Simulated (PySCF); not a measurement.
## Lu(NC)3 relaxed at several levels

Computed with PySCF 2.14.0, def2-SVP on the ligands, density fitting, scalar-relativistic core potentials, no spin-orbit coupling, vacuum. Each row is relaxed at its own level from the same template. Distances are means of the shortest metal–ligand contacts, charges and spins Mulliken's; removal energies are rigid, with the ligand's formal charge and no counterpoise, so too large; for an anion taken off a cation in vacuum most of it is the attraction of opposite charges, and multiply charged cations can part far more cheaply with an electron moved from ligand to metal. lcecp potentials hold a fixed number of 4f electrons in the core, out of states, spins and gaps. Ligands: NC cyanide bound by N.

```
level      basis on the metal  point group  M–NC (Å)  charge on M (e)  removal of one NC (eV)  strongest infrared band, degenerate modes summed (cm⁻¹)  unstable modes (below −25 cm⁻¹)
 BP86  lcecp-1-SVP with ECP60          D3h     2.150             1.13                    9.23                                                     2033                                0
```

What does the calculation give for PBE0, lcecp-1-SVP with ECP60?

point group: D3h, M–NC (Å): 2.143, charge on M (e): 1.31, removal of one NC (eV): 9.34, strongest infrared band, degenerate modes summed (cm⁻¹): 2137, unstable modes (below −25 cm⁻¹): 0.
```xyz
7

Lu    0.0000    0.0000    0.0000
N     2.1431    0.0000    0.0000
C     3.3298    0.0000    0.0000
N    -1.0715    1.8560    0.0000
C    -1.6649    2.8837    0.0000
N    -1.0716   -1.8559    0.0000
C    -1.6649   -2.8837    0.0000
```

One start shape was tried for each, so a minimum needn't be the lowest isomer.

Time and hardware: 8 timed runs behind this (inputs of 7 atoms) took 1 to 62 s of wall time each (median 22 s), on 2 threads of Arm Neoverse V2 or Intel Xeon Platinum 8375C (Ice Lake). The hosts were shared with other jobs, which can slow a run.
